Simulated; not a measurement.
Reactions of CH5GaO, SMILES `C[O][GaH2]`.

Isolated molecules relaxed with PBE0-D4/def2-TZVP; ΔE leaves out vibrations. CCSD(T)/CBS adds triple-zeta CCSD(T) − MP2 to the extrapolated MP2 energy (def2 sets, frozen cores). This one scheme is used for every species, atoms too. DFT in def2-TZVPP. B3LYP here is the variant with VWN-RPA as its local correlation; programs differ in this. No spin–orbit coupling; open shells (•) take unrestricted orbitals. Spin–orbit coupling would lower the free atoms: a little for C, O; clearly for Ga. def2 core potentials past Kr. Bonds to Ga, Sb, Se are less sure, by a few kJ/mol each and by 10 to 20 or more in all where they break to atoms, as the def2 sets lack core-valence functions. Scalar relativity is left out up to krypton. One conformer a species, not always the lowest. Close contacts that the SMILES don't draw, and that count in the energies: Ga···O 2.10 Å in `[CH3][Al]([OH])[Se][GaH2]`.

| reaction | CCSD/CBS(def2) (eV) | PBE-D4 (eV) | B3LYP-D4 (eV) | MP2/CBS(def2) (eV) | CCSD(T)/CBS(def2) (eV) |
| --- | --- | --- | --- | --- | --- |
| `C[O][GaH2]` + `[CH3][Al]([OH])[SeH]` → `[CH3][Al]([OH])[Se][GaH2]` + CH₃OH | -0.89 | -0.84 | -0.78 | -0.94 | -0.91 |
| `C[O][GaH2]` + `[OH][SbH2]` → `[GaH2][O][SbH2]` + CH₃OH | -0.14 | -0.08 | -0.11 | -0.15 | -0.13 |
| `C[O][GaH2]` → `C[O][GaH]`• + H• | 3.76 | 3.42 | 3.56 | 3.66 | 3.76 |
| `C[O][GaH2]` → C• + Ga• + 5 H• + O• | 26.38 | 26.85 | 26.51 | 26.99 | 26.73 |
| `C[O][GaH2]` → `O[CH2][GaH2]` | 1.02 | 1.02 | 1.07 | 1.05 | 1.03 |
| `C[O][GaH2]` → `[GaH3]` + `C=O` | 1.84 | 1.82 | 1.76 | 1.96 | 1.86 |
| `C[O][GaH2]` → `[CH2]` (triplet) + `[OH][GaH2]` | 3.78 | 4.00 | 3.90 | 3.96 | 3.89 |
| `C[O][GaH2]` + `O[SiH3]` → `[SiH3][O][GaH2]` + CH₃OH | -0.20 | -0.13 | -0.18 | -0.18 | -0.19 |
| `C[O][GaH2]` + `F[SiH2]N[SiH3]` → `F[SiH2][N]([SiH3])[GaH2]` + CH₃OH | 0.02 | 0.08 | 0.09 | -0.01 | 0.01 |
| `C[O][GaH2]` + `N=C=CC(=N)O` → `N=C=[CH][GaH2]` + `COC(=N)O` | 0.22 | 0.20 | 0.25 | 0.21 | 0.22 |

Largest T1 diagnostic: 0.018, for `C[O][GaH]`•.

Wall times of runs on species here (3 to 12 atoms): PBE-D4/def2-TZVPP single point (19 runs), 0.4 to 9.6 s each on 2 to 4 threads, plus one NVIDIA H100 GPU for 2 of the runs; PBE0-D4/def2-TZVP vibrational analysis (18 runs), 1.9 s to 3.2 min each on 2 to 4 threads, plus one NVIDIA H100 GPU for 2 of the runs. They ran on various AMD EPYC, Arm Neoverse and Intel Xeon processors (where recorded). Some hosts and some GPUs were shared, and the program was a development build.
